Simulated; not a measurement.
Consider the ligand exchange at the Si–C bond: `[CH3][AlH][CH2][SiH2]F` + `C[SiH2]N` → `C[SiH2]N[SiH2]F` + `[CH3][AlH][CH3]`.

Gas-phase electronic energies from the program, PBE0-D4/def2-TZVP geometries. CCSD(T)/CBS adds triple-zeta CCSD(T) − MP2 to the extrapolated MP2 energy (def2 sets, frozen cores). Functionals use def2-TZVPP. One conformer a species, not always the lowest.

```csv
level,ΔE (kcal/mol)
PBE-D4,-13.0
MP2/def2-TZVPP,-14.7
```

Q: What does CCSD(T)/CBS give? (Best estimate.)

A: Computed: -14.4 kcal/mol. The listed levels differ from it by 1.4, -0.3 kcal/mol.

Largest T1 diagnostic among the species: 0.011.

In def2-TZVPP, CCSD(T) changes the Hartree–Fock value by +1.6 kcal/mol (the triples alone add +0.2 kcal/mol) and MP2 changes it by +1.5 kcal/mol.

CCSD(T)/CBS has its own doubt, a few kJ/mol and more with outer-core shells, so smaller differences from it don't rank the levels.

Wall-clock times of runs on species here: CCSD(T)/def2-TZVPP single point (4 runs), 42 s to 4.8 min each. They ran on 2 to 4 threads of Arm Neoverse V1 (where recorded). Some shared hosts; development build.
